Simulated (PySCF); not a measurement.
Isomers of C5H4FN, mass 97.033 u with the commonest isotopes. Method used: PySCF, PBE0-D3(BJ)/def2-SVP geometry optimisation, gas phase. One conformer each, none proved a minimum here; rigid rotors.

Question: Order these by dipole moment, smallest first.
A. 3-fluoropyridine, `Fc1cccnc1`
B. 2-fluoropyridine (`Fc1ccccn1`)
C. `N#C[C@H]1CC=C1F`

Answer: A (1.98 D), B (3.12 D), C (4.03 D).

Question: Order these by rotational constant B, smallest first.
A. `c1(cnccc1)F` (3-fluoropyridine)
B. `[C@H]1(C#N)CC=C1F`
C. 2-fluoropyridine (`Fc1ccccn1`)
D. `[CH:1]#[C:2][C@H:3]([C:4]#[N:5])[CH2:6][F:7]` with C2–C3–C6–F7 -61°

Answer: D (2229 MHz), B (2327 MHz), A (2644 MHz), C (2704 MHz).

Question: Order these by rotational constant C, smallest first.
A. `[CH:1]#[C:2][C@H:3]([C:4]#[N:5])[CH2:6][F:7]` with C2–C3–C6–F7 -61°
B. 2-fluoropyridine (`Fc1ccccn1`)
C. `N#C[C@H]1CC=C1F`

Answer: A (1387 MHz), C (1643 MHz), B (1855 MHz).

```csv
SMILES,point group,Ia (u·Å²),Ib (u·Å²),Ic (u·Å²),κ,μa (D),μb (D),μc (D)
Fc1ccccn1,Cs,85.52,186.92,272.44,-0.58,2.55,1.79,0.00
Fc1cccnc1,Cs,86.11,191.16,277.27,-0.59,0.24,1.96,0.00
N#C[C@H]1CC=C1F,C1,117.40,217.15,307.54,-0.49,3.01,2.40,1.19
C#C[C@H](C#N)CF,C1,155.15,226.70,364.49,-0.10,2.00,0.28,0.30
```

Run times: 4 timed runs behind this (PBE0-D3(BJ)/def2-SVP geometry optimisation; inputs of 11 atoms) took 28 to 46 s of wall time each, on one thread of Arm Neoverse V2 (where recorded). Some hosts were shared with other jobs.
